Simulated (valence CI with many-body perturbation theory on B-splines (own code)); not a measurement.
**Es LXVI: electric-dipole lines**

Level of theory: relativistic CI+MBPT: six valence electrons over a frozen Dirac-Fock core [Ar] 3d10, a basis of 9 s, 9 p, 8 d, 6 f, 3 g, 1 h functions for each j, with the one-electron correlation potential Σ1, the two-electron term Σ2, the three-electron term Σ3, Breit, model QED; selected CI, second order for the rest, scaled by the run's own slope (own B-spline code, finite nucleus).

No measured spectrum was set against this ion. As an estimate, large intervals hold to a few tenths of a per cent, small ones and those within an open d or f shell to about a per cent. Among the levels kept, up to 680 cm⁻¹ of a level comes from second order outside the variational space, and about a tenth of that is noise between levels of different J, which matters for small intervals.

Lines 151 to 184 of 184 in falling wavelength, among levels below 745.81 eV, chosen from the strongest by gf and those to the six lowest levels. Wavelengths and rates use the calculated energies. Electric multipoles are in the length gauge with retardation, E1 and E2 with the static RPA response of the core. Weak lines are less certain than strong ones. Lines between different terms over intervals too small for the method are left out, as are lines whose strength nearly cancels. The highest levels of a list are the least certain.

Levels are named by their leading jj configuration (3d3/2^4 stands for four electrons in 3d with j = 3/2), which in mixed levels can hold well under half, so a name can repeat and another be missing. Letters in brackets count levels of one name in rising energy.

```csv
λ vac (nm),Upper,Lower,A (s⁻¹),S (a.u.)
3.350,(4s^2 4p1/2^2 4p3/2 4f5/2) J=3,(4s^2 4p1/2^2 4p3/2 4d3/2) J=3,6.06e+10,7.88e-03
3.304,(4s^2 4p1/2^2 4p3/2 4f5/2) J=2,(4s^2 4p1/2^2 4p3/2 4d3/2) J=3,4.35e+10,3.87e-03
3.301,(4s^2 4p1/2^2 4p3/2 4f5/2) J=2,(4s^2 4p1/2^2 4p3/2 4d3/2) J=1,8.18e+11,7.26e-02
3.294,(4s^2 4p1/2^2 4p3/2 4f5/2) J=3,(4s^2 4p1/2^2 4p3/2 4d3/2) J=2,1.14e+12,1.41e-01
3.279,(4s^2 4p1/2^2 4p3/2 4f5/2) J=1,(4s^2 4p1/2^2 4p3/2 4d3/2) J=1,3.93e+11,2.05e-02
3.267,(4s^2 4p1/2^2 4p3/2 4f5/2) J=1,(4s^2 4p1/2^2 4p3/2 4d3/2) J=0,4.46e+11,2.30e-02
3.249,(4s^2 4p1/2^2 4p3/2 4f5/2) J=2,(4s^2 4p1/2^2 4p3/2 4d3/2) J=2,1.56e+11,1.32e-02
3.240,(4s^2 4p1/2^2 4p3/2 4f5/2) J=4,(4s^2 4p1/2^2 4p3/2 4d3/2) J=3,1.79e+12,2.70e-01
3.228,(4s^2 4p1/2^2 4p3/2 4f5/2) J=1,(4s^2 4p1/2^2 4p3/2 4d3/2) J=2,5.14e+10,2.56e-03
3.078,(4s^2 4p1/2^2 4p3/2 4f7/2) J=3,(4s^2 4p1/2^2 4p3/2 4d3/2) J=3,5.29e+09,5.33e-04
3.068,(4s^2 4p1/2^2 4p3/2 4f7/2) J=4,(4s^2 4p1/2^2 4p3/2 4d3/2) J=3,2.65e+11,3.39e-02
3.030,(4s^2 4p1/2^2 4p3/2 4f7/2) J=3,(4s^2 4p1/2^2 4p3/2 4d3/2) J=2,7.40e+09,7.12e-04
2.994,(4s^2 4p1/2^2 4p3/2 4f7/2) J=2,(4s^2 4p1/2^2 4p3/2 4d3/2) J=3,6.25e+09,4.14e-04
2.991,(4s^2 4p1/2^2 4p3/2 4f7/2) J=2,(4s^2 4p1/2^2 4p3/2 4d3/2) J=1,5.66e+09,3.74e-04
2.948,(4s^2 4p1/2^2 4p3/2 4f7/2) J=2,(4s^2 4p1/2^2 4p3/2 4d3/2) J=2,1.49e+09,9.43e-05
2.729,(4s^2 4p1/2^2 4d5/2^2) J=4,(4s^2 4p1/2^2 4p3/2 4d3/2) J=3,9.44e+09,8.52e-04
2.713,(4s^2 4p1/2^2 4d5/2^2) J=2,(4s^2 4p1/2^2 4p3/2 4d3/2) J=3,8.76e+08,4.32e-05
2.711,(4s^2 4p1/2^2 4d5/2^2) J=2,(4s^2 4p1/2^2 4p3/2 4d3/2) J=1,1.24e+07,6.09e-07
2.676,(4s^2 4p1/2^2 4d5/2^2) J=2,(4s^2 4p1/2^2 4p3/2 4d3/2) J=2,8.30e+08,3.93e-05
2.641,(4s^2 4p1/2^2 4d5/2^2) J=0,(4s^2 4p1/2^2 4p3/2 4d3/2) J=1,4.86e+08,4.41e-06
1.953,(4s 4p1/2^2 4p3/2^3) J=2,(4s^2 4p1/2^2 4p3/2^2) J=2,3.71e+12,6.82e-02
1.937,(4s 4p1/2^2 4p3/2^3) J=1,(4s^2 4p1/2^2 4p3/2^2) J=0,2.17e+12,2.33e-02
1.897,(4s 4p1/2^2 4p3/2^3) J=1,(4s^2 4p1/2^2 4p3/2^2) J=2,4.82e+12,4.87e-02
1.813,(4s^2 4p1/2 4p3/2^2 4d3/2) J=1 [a],(4s^2 4p1/2^2 4p3/2^2) J=0,1.97e+11,1.74e-03
1.779,(4s^2 4p1/2 4p3/2^2 4d3/2) J=2 [a],(4s^2 4p1/2^2 4p3/2^2) J=2,8.25e+09,1.15e-04
1.778,(4s^2 4p1/2 4p3/2^2 4d3/2) J=1 [a],(4s^2 4p1/2^2 4p3/2^2) J=2,4.19e+11,3.49e-03
1.764,(4s^2 4p1/2 4p3/2^2 4d3/2) J=3 [a],(4s^2 4p1/2^2 4p3/2^2) J=2,1.61e+11,3.05e-03
1.729,(4s^2 4p1/2 4p3/2^2 4d3/2) J=2 [b],(4s^2 4p1/2^2 4p3/2^2) J=2,6.34e+11,8.08e-03
1.719,(4s^2 4p1/2 4p3/2^2 4d3/2) J=1 [b],(4s^2 4p1/2^2 4p3/2^2) J=0,1.42e+11,1.07e-03
1.700,(4s^2 4p1/2 4p3/2^2 4d3/2) J=3 [b],(4s^2 4p1/2^2 4p3/2^2) J=2,1.24e+13,2.10e-01
1.695,(4s^2 4p1/2 4p3/2^2 4d3/2) J=1 [c],(4s^2 4p1/2^2 4p3/2^2) J=0,1.47e+13,1.06e-01
1.693,(4s^2 4p1/2 4p3/2^2 4d3/2) J=2 [c],(4s^2 4p1/2^2 4p3/2^2) J=2,1.49e+13,1.79e-01
1.687,(4s^2 4p1/2 4p3/2^2 4d3/2) J=1 [b],(4s^2 4p1/2^2 4p3/2^2) J=2,1.78e+13,1.26e-01
1.664,(4s^2 4p1/2 4p3/2^2 4d3/2) J=1 [c],(4s^2 4p1/2^2 4p3/2^2) J=2,4.45e+11,3.04e-03
```

The calculation behind this took 13 min of wall time on one thread of Intel Xeon at 2.3 GHz. The host was shared, so the time is rough.
